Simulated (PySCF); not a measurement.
# TDDFT excited states: C4H13InO

In(OEt2)H3, C4H13InO.
Structure used (PBE0-D3(BJ)/def2-SVP), in Å, numbered top down from 1:
```xyz
19
C4H13InO angstrom
In    -0.080    0.158   -2.570
O      0.551   -0.137   -0.311
C      0.236   -1.324    0.408
C     -1.251   -1.498    0.611
C      1.114    0.946    0.414
C      0.121    1.663    1.300
H      0.776   -1.303    1.370
H      0.642   -2.164   -0.179
H     -1.681   -0.683    1.211
H     -1.772   -1.524   -0.358
H     -1.450   -2.450    1.127
H      1.974    0.570    0.998
H      1.516    1.626   -0.351
H     -0.247    1.019    2.113
H      0.599    2.540    1.762
H     -0.741    2.011    0.712
H      1.419    0.919   -3.025
H     -1.471    1.169   -2.284
H     -0.318   -1.543   -2.861
```

Theory: PySCF 2.14.0, density-fitted response routines, TDDFT CAM-B3LYP/def2-SVPD, vertical, gas phase, core orbitals frozen in the response, def2 core potentials past Kr. Spin–orbit coupling is left out.

| state | E (eV) | E (kJ/mol) | λ (nm) | f | main configurations (H = HOMO, L = LUMO) |
| --- | --- | --- | --- | --- | --- |
| S1 | 6.00 | 579 | 206.7 | 0.0006 | H→L (93%) |
| S2 | 6.15 | 593 | 201.7 | 0.0026 | H-1→L (93%) |
| S3 | 6.98 | 673 | 177.7 | 0.174 | H→L+1 (86%) |
| S4 | 7.11 | 686 | 174.4 | 0.197 | H-1→L+1 (83%), H-1→L+2 (11%) |
| S5 | 7.50 | 724 | 165.3 | 0.010 | H→L+6 (23%), H-1→L+5 (14%), H→L+4 (11%) |
| S6 | 7.67 | 740 | 161.7 | 0.0057 | H-2→L (68%) |
| S7 | 8.02 | 773 | 154.7 | 0.133 | H→L+3 (32%), H→L+6 (19%), H→L+5 (11%) |
| S8 | 8.05 | 777 | 154.0 | 0.112 | H→L+2 (51%), H-2→L+1 (14%), H-1→L+3 (9%) |
| S9 | 8.09 | 781 | 153.2 | 0.024 | H-1→L+6 (40%), H-1→L+2 (21%), H-1→L+4 (9%) |
| S10 | 8.14 | 785 | 152.3 | 0.193 | H→L+5 (26%), H-1→L+5 (16%), H→L+4 (12%) |

Triplets (Tamm–Dancoff): T1 5.55 eV, H→L (87%); T2 5.66 eV, H-1→L (87%); T3 6.29 eV, H→L+1 (44%), H→L+7 (20%), H→L+2 (12%); T4 6.41 eV, H-1→L+1 (46%), H-1→L+7 (18%), H-1→L+2 (8%).

The lowest singlet lies at 6.00 eV (207 nm, ultraviolet) and is very weak; its leading configuration is HOMO→LUMO (93%). The largest oscillator strength of a single state is 0.197. Löwdin shares by element: HOMO hydrogen 52% or more, indium 38%, oxygen 5%; LUMO indium 59%, hydrogen 20% or more (atoms not listed hold the other 21%). The listed states span 2.14 eV, and the widest gap between neighbours is 0.83 eV (S2 to S3). Of the 10 states listed, 7 reach f = 0.01 and none stays under 0.0005. The window holds the lowest 10 singlets.

Time: 67 s (grids of density and orbitals included); peak memory 1.3 GiB. Hardware: one thread, Arm Neoverse V2 (aarch64), shared host with 32 logical CPUs at a one-minute load of 34.

One conformer stands for the species.
